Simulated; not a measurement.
Values are calculated unless marked as measured or tabulated.
Cm III, 94 electrons, occupied as [Rn] 5f8. Code: a radial shooting solver on a logarithmic mesh with Libxc functionals. Model: scalar-relativistic Kohn-Sham, SOGGA, spin-polarised, spherical densities, point nucleus; open shells are filled with parallel spins first (spin-orbit coupling, left out, can overturn this in heavy ions).

Unscreened Slater integrals over Kohn-Sham orbitals (cm^-1). They are taken over the spin-up orbitals. Empty in this configuration: 7s.

F0(5f,5f): 160400
F2(5f,5f): 78466
F4(5f,5f): 50797
F6(5f,5f): 37135
F0(5f,6p): 130650
F2(5f,6p): 58445
G2(5f,6p): 40115
G4(5f,6p): 29247
F0(5f,6s): 150970
G3(5f,6s): 48457
F0(5f,7s): 73634
G3(5f,7s): 5098.1
F0(6p,6p): 117050
F2(6p,6p): 63950
F0(6p,6s): 128520
G1(6p,6s): 78919
F0(6p,7s): 71187
G1(6p,7s): 7960.6
F0(6s,6s): 145970
F0(6s,7s): 73110
G0(6s,7s): 3196.5
F0(7s,7s): 58817

Derived for the open shells (J is the average intra-shell exchange parameter used in DFT+U). 5f: F4/F2 = 0.647, F6/F2 = 0.473, J = (286 F2 + 195 F4 + 250 F6)/6435 = 6469 cm^-1.

Timing: the calculation behind this needed 0.4 s on one thread (processor not recorded).
